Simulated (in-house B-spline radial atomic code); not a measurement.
Whole-atom quantities along the 7-electron series, configuration 1s2 2s2 2p1/2(2) 2p3/2(1). Breit and QED terms are first order and not part of the total energy; the density at the nucleus is averaged over the nuclear charge. Computed with a B-spline radial code for spherical atoms: Dirac-Hartree-Fock, jj configuration that fills j = l - 1/2 first, finite nuclei.

```
  ion   Z  E/Z² (Eh)  Σ<r²> (bohr²)  n(0)/Z³ (bohr⁻³)  Lamb diamagnetic shielding (ppm)  repulsion over attraction  Breit energy (eV)  self-energy (eV)  vacuum polarisation (eV)
Tl74+  81    -1.7391       0.023206            4.1549                           5682.88                   0.015549             384.42             506.4                   -104.93
Pb75+  82     -1.745       0.022468            4.3298                           5792.31                   0.015333             400.82            531.39                   -111.79
Bi76+  83          ?              ?                 ?                                 ?                          ?                  ?                 ?                         ?
Po77+  84          ?              ?                 ?                                 ?                          ?                  ?                 ?                         ?
At78+  85    -1.7634       0.020413            4.9298                           6134.09                   0.014709              453.4            612.97                   -135.06
Rn79+  86    -1.7698       0.019777            5.0915                           6252.31                    0.01451             472.08            642.51                   -143.67
Fr80+  87    -1.7763       0.019163            5.3277                            6373.6                   0.014313             491.41            673.32                   -152.96
Ra81+  88     -1.783        0.01857             5.567                           6497.49                   0.014121             511.39            705.48                    -162.8
Ac82+  89    -1.7898       0.017998            5.8613                           6624.56                   0.013931             532.06            739.04                   -173.36
Th83+  90          ?              ?                 ?                                 ?                          ?                  ?                 ?                         ?
Pa84+  91    -1.8038       0.016911            6.4311                           6887.13                   0.013562             575.45            810.66                   -196.36
 U85+  92     -1.811       0.016395            6.6484                           7022.28                   0.013383             598.17            848.89                    -208.7
Np86+  93    -1.8185       0.015895            7.0615                           7162.57                   0.013205             621.79            888.87                   -222.36
```

(1) Fill in the row of Bi76+.

(2) Fill in the row of Po77+.

(3) Fill in the row of Th83+.

(4) With what power of Z does the column «self-energy (eV)» change over this range?

Answers

(1) E/Z² (Eh): -1.751; Σ<r²> (bohr²): 0.021757; n(0)/Z³ (bohr⁻³): 4.5162; Lamb diamagnetic shielding (ppm): 5903.93; repulsion over attraction: 0.015121; Breit energy (eV): 417.77; self-energy (eV): 557.45; vacuum polarisation (eV): -119.08.

(2) E/Z² (Eh): -1.7572; Σ<r²> (bohr²): 0.021073; n(0)/Z³ (bohr⁻³): 4.7044; Lamb diamagnetic shielding (ppm): 6017.73; repulsion over attraction: 0.014913; Breit energy (eV): 435.28; self-energy (eV): 584.63; vacuum polarisation (eV): -126.81.

(3) E/Z² (Eh): -1.7967; Σ<r²> (bohr²): 0.017445; n(0)/Z³ (bohr⁻³): 6.0805; Lamb diamagnetic shielding (ppm): 6753.77; repulsion over attraction: 0.013745; Breit energy (eV): 553.36; self-energy (eV): 774.08; vacuum polarisation (eV): -184.35.

(4) A fit of the logarithm of its size against log Z from Z = 81 to 93 has slope 4.07. One-loop self-energy scales as Z⁴F(Zα), where F varies slowly.

Cost: 13 timed runs behind this took 0.12 to 0.38 s of wall time each (median 0.18 s), on one thread (processor not recorded).
